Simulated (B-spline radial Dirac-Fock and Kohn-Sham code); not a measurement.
Radiative decay of the 2p1/2 hole in Es⁷⁺

System: einsteinium as Es⁷⁺, configuration [Rn] 5f6.

Input of the calculation (task.json; shells as n, l, electrons):

```json
{"items": [{
  "Z": 99,
  "q": 7,
  "cfg": [[1, 0, 2], [2, 0, 2], [2, 1, 6], [3, 0, 2], [3, 1, 6], [3, 2, 10], [4, 0, 2], [4, 1, 6], [4, 2, 10], [4, 3, 14], [5, 0, 2], [5, 1, 6], [5, 2, 10], [5, 3, 6], [6, 0, 2], [6, 1, 6]],
  "A": 252,
  "rrms": 5.8505,
  "do": ["binding", "quiet", "decay"],
  "holes": ["K", "L1", "L2", "L3", "M1", "M2", "M3", "M4", "M5", "N1", "N2", "N3", "N4", "N5", "N6", "N7"]
}]}
```

Command: `python xray_run.py task.json out`

Level of theory: independent-particle radiative and Coulomb Auger rates from relativistic LDA hole-state orbitals, with Dirac-Fock energies; a radial finite-basis atomic code.

```csv
line,multipole,energy (eV),rate (s⁻¹),share (%)
Lη,E1,18873.2,1.98e+14,2.13
L2-M3,E2,20592.5,1.16e+13,0.124
Lβ1,E1,21243.1,6.95e+15,74.7
Lγ5,E1,23973.9,5.56e+13,0.598
L2-N3,E2,24522.9,3.69e+12,0.0397
Lγ1,E1,24829.8,1.67e+15,17.9
L2-N6,E2,25298.9,1.26e+13,0.136
L2-O1,E1,25426.4,1.55e+13,0.167
Lγ6,E1,25723.4,3.76e+14,4.04
L2-P1,E1,25820.8,3.76e+12,0.0405
```

The listed lines hold 99.9 % of the radiative rate. The radiative width is 6.12 eV in the length form and 6.28 eV in the velocity form; the two differ because the transition energies are not eigenvalue differences of the potential that gave the orbitals.

Values without a named source are computed, but for edge energies of neutral atoms, which are taken from tables.
